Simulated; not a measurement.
Reaction (atomization): `[NH2][AlH][CH2][SiH2]Cl` → Al• + C• + Cl• + 7 H• + N• + Si•

Program: an electronic-structure code. Geometries: PBE0-D4/def2-TZVP. ΔE: electronic, gas phase. CCSD(T)/CBS adds triple-zeta CCSD(T) − MP2 to the extrapolated MP2 energy (def2 sets, frozen cores). This one scheme is used for every species, atoms too. DFT in def2-TZVPP. Open shells (•) are unrestricted, without spin–orbit coupling. Spin–orbit coupling would lower the free atoms: a little for Al, C, Cl, Si. Each species was taken in one conformer, which may not be the lowest.

`[NH2][AlH][CH2][SiH2]Cl`:

Z-matrix (Å, degrees):
```
C
Al 1 1.959
Si 1 1.843 2 116.7
H 1 1.098 2 108.4 3 122.3
H 1 1.098 2 108.6 3 -122.3
N 2 1.762 1 119.5 3 38.0
H 2 1.584 1 121.9 3 -141.8
Cl 3 2.073 1 109.7 2 -62.2
H 3 1.485 1 114.0 2 179.8
H 3 1.485 1 111.7 2 56.0
H 6 1.008 2 124.3 1 -0.3
H 6 1.007 2 125.0 1 179.8
```

| level | ΔE (eV) |
| --- | --- |
| PBE0-D4 | 41.32 |
| PBE | 41.41 |

(1) What does CCSD(T)/CBS give? (An estimate is asked.)

Largest T1 diagnostic among the species: 0.018.

Results:

(1) Computed: +41.64 eV. The listed levels differ from it by -0.32, -0.23 eV.

In def2-TZVPP, CCSD(T) changes the Hartree–Fock value by +9.76 eV (the triples alone add +0.53 eV) and MP2 changes it by +10.18 eV; breaking electron pairs costs correlation energy, which Hartree–Fock lacks. The D4 term adds +0.50 eV with B3LYP and +0.26 eV with PBE0; it sums over pairs of atoms, weighted by their polarisabilities, and B3LYP, whose exchange is more repulsive, gets the larger term. From PBE to PBE0 (25 % exact exchange), in def2-TZVPP and without D4, ΔE moves by −0.35 eV: exact exchange takes away binding that semilocal exchange gives to molecules.

B3LYP here is the variant with VWN-RPA as its local correlation; programs differ in this.

For atomizations the MP2-based limit and the directly extrapolated one differ by several kJ/mol either way, and by 10 to 25 for some Ge, Se and Sn compounds, so smaller differences from it don't rank the levels.

Wall-clock times of runs on species here (12 atoms): PBE0-D4/def2-TZVPP single point, 3.1 s; PBE0-D4/def2-TZVP relaxation, 61 s; CCSD(T)/def2-TZVPP single point, 2 min. They ran on 4 threads of Intel Xeon Platinum 8488C. The hosts were shared, so the times are rough. The program was a development build.
